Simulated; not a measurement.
Q: These are the eigenvalues of the occupied orbitals of an atom or ion with whole-number occupations (hartree). Method: scalar-relativistic Kohn-Sham, PBE, spin-polarised, spherical densities, finite nucleus; Fermi nuclear charge, rms radius of each element as measured or else 0.836 A^(1/3) + 0.57 fm; computed with a radial shooting solver on a logarithmic mesh with Libxc functionals.

| orbital | eigenvalue |
|---|---|
| 1s down | -5240.747 |
| 1s up | -5240.747 |
| 2s up | -1014.177 |
| 2s down | -1014.176 |
| 2p up | -815.6564 |
| 2p down | -815.6556 |
| 3s up | -264.0493 |
| 3s down | -264.0265 |
| 3p up | -209.9709 |
| 3p down | -209.9465 |
| 3d up | -168.9174 |
| 3d down | -168.8981 |
| 4s up | -71.71181 |
| 4s down | -71.69747 |
| 4p up | -54.10435 |
| 4p down | -54.09260 |
| 4d up | -38.46370 |
| 4d down | -38.45042 |
| 4f up | -22.65152 |
| 4f down | -22.62995 |
| 5s up | -17.85989 |
| 5s down | -17.79235 |
| 5p up | -12.21543 |
| 5p down | -12.12978 |
| 5d up | -6.85258 |
| 5d down | -6.75462 |
| 6s up | -3.89997 |
| 6s down | -3.81915 |
| 6p up | -2.50906 |
| 6p down | -2.45257 |
| 5f up | -1.93696 |
| 5f down | -1.84262 |

Which element is it, and in what charge state? The configuration may be excited. Open shells, if any, are filled with parallel spins first.

A: Z = 100, fermium, charge +4: Fm4+ in [Rn] 5f10. The list shows which subshells hold electrons but not how many an open one holds; the 1s level, -5240.7 hartree, gives Z - s = 102.4 by -(Z - s)^2/2, which with screening and relativity narrows Z to a few neighbours, and the depths of the outer levels then fix element, charge and occupations together.

The run behind this needed 0.25 s on one thread (processor not recorded).
